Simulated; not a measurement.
Reactions of CH7NOSi (`C[SiH](N)O`).

Gas-phase electronic energies from the program, PBE0-D4/def2-TZVP geometries. CBS: MP2 limit from def2 TZ/QZ plus the TZ coupled-cluster correction, frozen cores. This one scheme is used for every species, atoms too. No spin–orbit coupling; open shells (•) take unrestricted orbitals. Spin–orbit coupling would lower the free atoms: a little for C, O, Si. Each species was taken in one conformer, which may not be the lowest.

Q: Order these by ΔE at CCSD(T)/CBS, lowest first. (An estimate is asked.)
A. `C[SiH](N)O` → C• + 7 H• + N• + O• + Si•
B. `C[SiH](N)O` → `NCO[SiH3]`
C. `C[SiH](N)O` + `N[SiH](O)F` → `N[Si@H](F)O[Si@@H](N)O` + CH₄
D. `C[SiH](N)O` + H₂O → `C[SiH](O)O` + NH₃
E. `C[SiH](N)O` + `N[SiH2]S[SiH](N)Cl` → `N[SiH2]S[SiH](N)O` + `C[SiH](N)Cl`
F. `C[SiH](N)O` + `C=C[SiH](O)O` → `C=C[Si@@H](O)O[Si@@H](C)O` + NH₃
G. `C[SiH](N)O` + CH₃NH₂ → `C[SiH](N)CN` + H₂O
H. `C[SiH](N)O` + `[SiH3]S` → `N[SiH](O)S[SiH3]` + CH₄

A: C (-141.2 kJ/mol), H (-78.8 kJ/mol), F (-70.5 kJ/mol), D (-48.0 kJ/mol), E (-17.8 kJ/mol), G (+114.4 kJ/mol), B (+213.8 kJ/mol), A (+4060.3 kJ/mol).

Largest T1 diagnostic: 0.012, for Si•.

Wall-clock times of runs on species here: PBE0-D4/def2-TZVP vibrational analysis (12 runs), 0.8 s to 2.8 min each. They ran on 2 to 4 threads of AMD EPYC 7R13 or Arm Neoverse V2 (where recorded), plus one NVIDIA H100 GPU for one of the runs. Some shared hosts and GPUs; development build.
